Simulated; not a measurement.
C2H9AlSi, closed shell: at a first-order saddle point.

in.yaml

```yaml
crystal:
  periodic: [false, false, false]
  atoms:
    - {symbol: Al, position_ang: [-0.703453, -0.161815, -0.311224]}
    - {symbol: Si, position_ang: [1.128388, 0.351465, 1.532184]}
    - {symbol: C, position_ang: [-0.627352, -1.986966, -0.111081]}
    - {symbol: H, position_ang: [0.808382, -0.795442, 0.276248]}
    - {symbol: C, position_ang: [-0.842302, 1.284042, -1.609600]}
    - {symbol: H, position_ang: [0.520345, 1.657349, 1.931559]}
    - {symbol: H, position_ang: [2.522663, 0.653716, 1.114963]}
    - {symbol: H, position_ang: [1.129199, -0.565092, 2.698490]}
    - {symbol: H, position_ang: [-1.010458, -2.776524, -0.759136]}
    - {symbol: H, position_ang: [-0.331076, -2.375745, 0.862674]}
    - {symbol: H, position_ang: [-1.355179, 2.156815, -1.198438]}
    - {symbol: H, position_ang: [-1.392340, 0.953774, -2.495087]}
    - {symbol: H, position_ang: [0.153383, 1.604323, -1.931252]}
basis:
  gaussian: {orbitals: def2-TZVPP}
hamiltonian: {xc: {name: B3LYP}, dispersion: d4}
```

Command:

```bash
dft run in.yaml --threads 4 --pin off --events-out ev --progress --plain --max-ram 9574MiB
```

The run's output:

```
Functional definition: B3LYP
  name "B3LYP"
  cite "Stephens, Devlin, Chabalowski & Frisch, J. Phys. Chem. 98, 11623 (1994) doi:10.1021/j100096a001"
  cite "Becke, Phys. Rev. A 38, 3098 (1988) doi:10.1103/PhysRevA.38.3098"
  cite "Lee, Yang & Parr, Phys. Rev. B 37, 785 (1988) doi:10.1103/PhysRevB.37.785"
  cite "Vosko, Wilk & Nusair, Can. J. Phys. 58, 1200 (1980) doi:10.1139/p80-159"
  parameter a0 = 0.2
  parameter ax = 0.72
  parameter ac = 0.81
  exchange = (1 - a0 - ax)*slater_x + ax*b88_x + a0*exact_x
  correlation = (1 - ac)*vwn_rpa_c + ac*lyp_c
1475 factors; their error is unknown
mean field evaluation 1: about -16675.9784 eV, gradient 8.8e1 eV
mean field evaluation 2: about -16628.1594 eV, gradient 1.3e2 eV
mean field evaluation 4: about -16693.6333 eV, gradient 2.5e1 eV
mean field evaluation 8: about -16695.3278 eV, gradient 1.1e-1 eV
mean field evaluation 16: about -16695.3336 eV, gradient 5.5e-4 eV
mean field -16695.33363914 eV, -613.5421947349 hartree, gradient 4.6e-5 eV, S^2 0.000000; 0 other end points of the search recorded, 0 dependent functions left out
reference -16695.33396332 eV, -613.5422066482 hartree; 24, 24 occupied and 248, 248 virtual orbitals, 1475 factors
Total energy: -16695.73475605 eV, -613.5569355094 hartree
```

The lines “mean field evaluation” count trial sets of orbitals through the whole run, from several starts and some on an approximate energy, so they need not fall steadily or lie above the final value.

Hardware: 4 CPU threads of an Arm Neoverse N1, shared host. Wall time about 4.6 s.
